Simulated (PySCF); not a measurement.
Isomers of CH10OSi3.

All values: PBE0/def2-SVPD (PySCF) at PBE0-D3(BJ)/def2-SVP geometries, gas phase, one conformer each. Core orbitals are frozen in the response; Δα² is half the sum of the squared differences of the principal polarisabilities.

(1) Rank by HOMO energy, lowest first.
A. `[SiH3:1][CH2:2][SiH2:3][O:4][SiH3:5]` with Si1–C2–Si3–O4 176°, C2–Si3–O4–Si5 174°
B. `[CH3:1][SiH2:2][SiH2:3][O:4][SiH3:5]` with C1–Si2–Si3–O4 -179°, Si2–Si3–O4–Si5 -50°
C. `[CH3:1][SiH2:2][O:3][SiH2:4][SiH3:5]` with C1–Si2–O3–Si4 67°, Si2–O3–Si4–Si5 67°
D. `[CH3:1][SiH2:2][Si@H:3]([OH:4])[SiH3:5]` with C1–Si2–Si3–O4 180°, Si2–Si3–O4–H -178°

## Answers

(1) A (-8.55 eV), C (-7.80 eV), B (-7.65 eV), D (-7.48 eV).

All values together:

```csv
SMILES,μ (D),HOMO (eV),LUMO (eV),α (Å³),Δα (Å³),ΔSCF removal energy (eV)
C[SiH2]O[SiH2][SiH3],1.05,-7.80,-0.37,14.85,3.31,–
[SiH3]C[SiH2]O[SiH3],0.50,-8.55,-0.17,14.47,4.79,–
C[SiH2][Si@H](O)[SiH3],1.09,-7.48,-0.77,15.80,4.14,9.23
C[SiH2][SiH2]O[SiH3],1.12,-7.65,-0.60,14.86,3.95,–
```

Conformers: `[CH3:1][SiH2:2][O:3][SiH2:4][SiH3:5]` with C1–Si2–O3–Si4 67°, Si2–O3–Si4–Si5 67°; `[SiH3:1][CH2:2][SiH2:3][O:4][SiH3:5]` with Si1–C2–Si3–O4 176°, C2–Si3–O4–Si5 174°; `[CH3:1][SiH2:2][Si@H:3]([OH:4])[SiH3:5]` with C1–Si2–Si3–O4 180°, Si2–Si3–O4–H -178°; `[CH3:1][SiH2:2][SiH2:3][O:4][SiH3:5]` with C1–Si2–Si3–O4 -179°, Si2–Si3–O4–Si5 -50°.

A dash marks a removal energy that wasn't run or isn't settled.

Time and hardware: 4 timed runs behind this (TDDFT PBE0/def2-SVPD; inputs of 15 atoms) needed 27 s to 2.1 min of wall time each, on one thread of Arm Neoverse N1 or Arm Neoverse V2 (where recorded). Some hosts were shared, so the times are rough.
